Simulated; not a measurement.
Species: Rn. Configuration: [Rn].

All-electron calculation, scalar-relativistic Kohn-Sham, RPBE, spin-polarised, spherical densities, finite nucleus; Fermi nuclear charge, rms radius 5.6915 fm. Program: a radial shooting solver on a logarithmic mesh with Libxc functionals.

Energy parts (hartree):
| part | energy |
|---|---|
| total | -23548.0086 |
| kinetic | 26983.0259 |
| electron-nucleus | -59062.5395 |
| Hartree | 8951.5797 |
| exchange-correlation | -420.0747 |

Orbitals (lengths in bohr, moments of r in powers of bohr; <r^-3> diverges for s and p1/2):
| orbital | occ. | eigenvalue (hartree) | <r^-3> |
|---|---|---|---|
| 1s | 2 | -3621.823 | - |
| 2s | 2 | -659.5999 | - |
| 2p | 6 | -559.5237 | 35840 |
| 3s | 2 | -161.7754 | - |
| 3p | 6 | -133.4616 | 8468 |
| 3d | 10 | -106.2803 | 995.1 |
| 4s | 2 | -38.56695 | - |
| 4p | 6 | -29.29240 | 2140 |
| 4d | 10 | -19.08538 | 225.4 |
| 4f | 14 | -7.96097 | 47.98 |
| 5s | 2 | -7.40037 | - |
| 5p | 6 | -4.69526 | 445.0 |
| 5d | 10 | -1.69943 | 34.45 |
| 6s | 2 | -0.80039 | - |
| 6p | 6 | -0.28201 | 46.88 |

The highest occupied level is 6p at -7.674 eV. The density falls to 0.001 e/bohr^3 at r = 4.57 bohr. The electron density at the nucleus is 4.097e+06 e/bohr^3 (large components only).

Timing: the run behind this took 0.31 s of wall time on one thread (processor not recorded).
